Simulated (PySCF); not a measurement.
C3H10AlN.
Structure used (PBE0-D3(BJ)/def2-SVP), in Å, numbered top down from 1:
```
atom  x, y, z in Å
C1    -1.6345    1.0890   -0.3578
C2    -1.0682   -0.0520   -0.8019
C3    -0.6956   -1.2312   -0.0057
Al4    1.2654   -1.0839    0.4713
N5     1.2391    0.8778    1.0633
H6    -1.8281    1.9284   -1.0304
H7    -2.0013    1.1812    0.6718
H8    -0.7721   -0.0804   -1.8606
H9    -1.2775   -1.3072    0.9287
H10   -0.8222   -2.1670   -0.5744
H11    2.2711   -1.0238   -0.7791
H12    1.7246   -1.8464    1.8071
H13    2.0677    1.4036    0.7858
H14    0.4215    1.2924    0.5823
H15    1.1137    1.0017    2.0680
```

Method: PySCF, PBE0-D3(BJ)/def2-SVP geometry optimisation, gas phase.

Question: Which atoms are bound to Al4, and at what distances?

Answer: 4 atoms: H12 1.605 Å, H11 1.606 Å, C3 2.024 Å, N5 2.049 Å. The nearest atom not counted as bound is H14, at 2.52 Å.

Question: List the angles at Al4.

Answer: 
| angle | degrees | distance of the outer atoms (Å) |
| --- | --- | --- |
| H11–Al4–H12 | 119.1 | 2.77 |
| C3–Al4–H12 | 116.0 | 3.09 |
| C3–Al4–H11 | 115.2 | 3.07 |
| N5–Al4–H12 | 102.6 | 2.87 |
| N5–Al4–H11 | 101.4 | 2.84 |
| C3–Al4–N5 | 97.2 | 3.06 |

Question: What is the shape at Al4?

Answer: Distorted tetrahedral: angles from 97.2° to 119.1°; τ4 = (360° − α − β)/141° = 0.89 with α and β the two widest (0 for a square, 1 for a tetrahedron).

Question: What are the other bond lengths?

Answer: C1=C2 1.349 Å; C2–C3 1.471 Å; C1–H6 1.093 Å; C1–H7 1.097 Å; C2–H8 1.100 Å; C3–H9, C3–H10 1.103 Å; N5–H13, N5–H15 1.020 Å; N5–H14 1.035 Å.

Question: Give some angles away from the centre.

Answer: C1–C2–C3 127.3°, C2–C3–Al4 108.3°.

Question: What are the rotational constants (commonest isotopes, rigid rotor)?

Answer: A = 5167, B = 2646, C = 1949 MHz: an asymmetric top.

Point group: C1 (no symmetry element, even within 0.4 Å). Charge 0, singlet. Not checked by PBE0-D3(BJ)/def2-SVP frequencies.

One conformer stands for the species.

Time and hardware: the PBE0-D3(BJ)/def2-SVP geometry optimisation behind this (15 atoms in its input) took 76 s (wall time) on one thread of Arm Neoverse V1, with a peak memory of 0.58 GiB. The host was shared with other jobs.
